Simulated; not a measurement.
Species: Sg VIII. Configuration: [Rn] 5f13.

All-electron calculation, scalar-relativistic Kohn-Sham, BLYP, spin-polarised, spherical densities, finite nucleus; open shells are filled with parallel spins first (spin-orbit coupling, left out, can overturn this in heavy ions); Fermi nuclear charge, rms radius 5.97 fm (estimated from 0.836 A^(1/3) + 0.57 fm). Program: a radial shooting solver on a logarithmic mesh with Libxc functionals.

Energy parts (hartree):
part                        energy
total                  -40444.9033
kinetic                 51242.1181
electron-nucleus      -105399.8921
Hartree                 14325.2127
exchange-correlation     -612.3420

Orbitals (lengths in bohr, moments of r in powers of bohr; <r^-3> diverges for s and p1/2):
orbital  occ.  eigenvalue (hartree)  <r^-3>      <r>
1s up       1             -6093.287       -  0.01087
1s down     1             -6093.287       -  0.01087
2s up       1             -1210.594       -  0.04558
2s down     1             -1210.594       -  0.04558
2p up       3             -944.4443   89240  0.04465
2p down     3             -944.4439   89240  0.04465
3s up       1             -321.6801       -   0.1184
3s down     1             -321.6724       -   0.1184
3p up       3             -250.0125   22930   0.1262
3p down     3             -250.0040   22930   0.1262
3d up       5             -201.2004    2179   0.1159
3d down     5             -201.1936    2179   0.1159
4s up       1             -91.22531       -   0.2530
4s down     1             -91.22032       -   0.2530
4p up       3             -67.96849    6484   0.2796
4p down     3             -67.96444    6484   0.2796
4d up       5             -49.36875   576.4   0.2886
4d down     5             -49.36414   576.4   0.2886
4f up       7             -31.31140   134.6   0.2761
4f down     7             -31.30403   134.6   0.2761
5s up       1             -24.71756       -   0.5055
5s down     1             -24.69620       -   0.5054
5p up       3             -17.10356    1769   0.5785
5p down     3             -17.07717    1770   0.5784
5d up       5             -10.51532   135.7   0.6589
5d down     5             -10.48681   135.8   0.6589
5f up       7              -4.44411   20.85   0.8316
5f down     6              -4.41726   20.82   0.8328
6s up       1              -6.60300       -    1.056
6s down     1              -6.58270       -    1.058
6p up       3              -4.62102   341.4    1.287
6p down     3              -4.60734   339.6    1.289
6d up       0              -2.94368   19.32    1.665
6d down     0              -2.93649   19.18    1.668
7s up       0              -2.70495       -    2.157
7s down     0              -2.70103       -    2.159

The highest occupied level is 5f down at -120.20 eV. The density falls to 0.001 e/bohr^3 at r = 2.71 bohr.

The calculation behind this needed 0.66 s (wall time) on one thread (processor not recorded).
